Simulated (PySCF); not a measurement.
B(SeH)3 (BH₃Se₃), SMILES [SeH]B([SeH])[SeH]. Atoms are numbered in the order given.

```xyz
7

B     -0.0360     0.0064     0.0000
Se     1.9172    -0.1202     0.0000
H      2.1616     1.3356     0.0000
Se    -0.8554     1.7737     0.0000
H     -2.2625     1.3283     0.0000
Se    -0.9846    -1.6996     0.0000
H     -2.3439    -1.1288     0.0000
```
Charge 0, spin multiplicity 1.

Geometry optimised at B3LYP-D3(BJ)/def2-SVP. The values are those of a single conformer.

Computed with PBE/def2-TZVP (PySCF).

ESP charges are fitted to the potential on shells at 1.4 to 2.0 van der Waals radii. Atomic charges (e):

```json
[
 {"atom": "B1", "Löwdin": "-1.45", "Mulliken": "-0.03", "IAO": "[?]", "meta-Löwdin": "-0.29", "ESP fit": "-0.24"},
 {"atom": "Se2", "Löwdin": "0.42", "Mulliken": "-0.10", "IAO": "[?]", "meta-Löwdin": "0.02", "ESP fit": "-0.04"},
 {"atom": "H3", "Löwdin": "0.07", "Mulliken": "0.11", "IAO": "[?]", "meta-Löwdin": "0.08", "ESP fit": "0.17"},
 {"atom": "Se4", "Löwdin": "0.41", "Mulliken": "-0.09", "IAO": "[?]", "meta-Löwdin": "0.02", "ESP fit": "-0.13"},
 {"atom": "H5", "Löwdin": "0.06", "Mulliken": "0.10", "IAO": "[?]", "meta-Löwdin": "0.07", "ESP fit": "0.16"},
 {"atom": "Se6", "Löwdin": "0.42", "Mulliken": "-0.09", "IAO": "[?]", "meta-Löwdin": "0.02", "ESP fit": "-0.03"},
 {"atom": "H7", "Löwdin": "0.07", "Mulliken": "0.10", "IAO": "[?]", "meta-Löwdin": "0.07", "ESP fit": "0.12"}
]
```

Task: Some entries are withheld; supply them. (Estimate from the structure and the level; the computed values follow.)

Result: 
- B1, IAO: -0.34
- Se2, IAO: 0.05
- H3, IAO: 0.07
- Se4, IAO: 0.05
- H5, IAO: 0.06
- Se6, IAO: 0.05
- H7, IAO: 0.06

Computed Mayer and Wiberg (Löwdin basis) orders of the bonds:
```
bond    Mayer  Wiberg
------  -----  ------
B1–Se2   1.27    1.87
Se2–H3   0.94    0.96
B1–Se4   1.31    1.89
Se4–H5   0.94    0.97
B1–Se6   1.30    1.89
Se6–H7   0.95    0.97
```
